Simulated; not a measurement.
Frontier orbitals of CHFInNO (`N#C[O][InH][F]`).

| atom | x (Å) | y (Å) | z (Å) |
| --- | --- | --- | --- |
| N1 | 0.720 | 2.600 | -0.346 |
| C2 | 0.041 | 1.683 | -0.146 |
| O3 | -0.740 | 0.708 | 0.079 |
| In4 | -0.235 | -1.254 | 0.146 |
| F5 | 1.650 | -1.360 | -0.194 |
| H6 | -1.437 | -2.376 | 0.461 |

Total charge 0; spin multiplicity 1. Correlated methods include outer-core shells of In, which these sets cover unevenly. In: def2 effective core potential. Geometry: relaxed with PBE0-D4/def2-TZVP. It is one conformer, not always the lowest. Basis def2-TZVPP, the Gaussian-basis code of the program.

Orbital energies of one run (eV). Highest occupied ones, from the top: -9.47, -9.58, -11.33, -12.53, -12.99, -13.09, -14.01, -14.15, -15.01, -17.89, -24.57, -24.84, -24.87, -24.88. Empty: -1.66, -1.65, 0.02, 1.52, 2.17, 2.64.

(1) Which functional gave them?
A. LDA (SPW92)
B. r2SCAN0
C. B97M-V
D. CAM-B3LYP

Results:

(1) D. HOMO energies: CAM-B3LYP -9.47, LDA (SPW92) -6.97, B97M-V -6.95, r2SCAN0 -8.23 eV.

Wall-clock times of runs on this molecule (6 atoms): PBE0-D4/def2-TZVPP single point, 3.5 s; B97M-V/def2-TZVPP single point, 11 s; PBE0-D4/def2-TZVP relaxation, 42 s; PBE0-D4/def2-TZVP vibrational analysis, 2.2 min. They ran on 2 threads of Arm Neoverse V1. The hosts were shared, and the program was a development build.
